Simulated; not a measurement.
AgCl (SMILES [Cl][Ag]), singlet, at a GFN2-xTB geometry (such geometries of metal compounds can be far from the true shape) (core potentials on Ag).

The input:
Input:
```yaml
crystal:
  periodic: [false, false, false]
  atoms:
    - {symbol: Ag, position_ang: [-0.00000000, -0.00000000, -0.58724977]}
    - {symbol: Cl, position_ang: [0.00000000, 0.00000000, 1.62357288]}
basis:
  gaussian:
    orbitals: def2-SVP
hamiltonian:
  xc: b3lyp
```

What does this run give for the number of basis functions, total energy?


| Quantity | Value |
|---|---|
| number of basis functions | 49 |
| total energy | -607.1027 Eh |
